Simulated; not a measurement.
Cu(CO)Me (C₂H₃CuO). The state is a singlet with charge 0. Geometry PBE-D4/def2-SVP, basis def2-TZVP.

```json
{"run": "A", "HOMO (eV)": "-5.55", "LUMO (eV)": "-3.10"}
{"run": "B", "HOMO (eV)": "-6.61", "LUMO (eV)": "-2.25"}
{"run": "C", "HOMO (eV)": "-6.71", "LUMO (eV)": "-2.17"}
{"run": "D", "HOMO (eV)": "-5.67", "LUMO (eV)": "-3.19"}
{"run": "E", "HOMO (eV)": "-8.72", "LUMO (eV)": "1.53"}
```

Problem. The runs used BLYP, HF, PBE, PBE0, r2SCAN0. Estimate which is which.

Solution. A BLYP (0 % exact exchange); B PBE0 (25 % exact exchange); C r2SCAN0 (25 % exact exchange); D PBE (0 % exact exchange); E HF (100 % exact exchange). Exact exchange lowers occupied and raises empty levels; among semilocal functionals meta-GGAs tend to open the gap a little, and such runs are hard to tell apart. The gap grows from 2.46 eV (BLYP) to 10.26 eV (HF).

Time and hardware: 5 timed runs behind this (inputs of 7 atoms) needed 0.9 to 2.6 s of wall time each (median 1.1 s), on 4 threads of Arm Neoverse V1. For example: PBE-D4/def2-TZVP single point, 1.1 s. The hosts were shared, and the program was a development build.
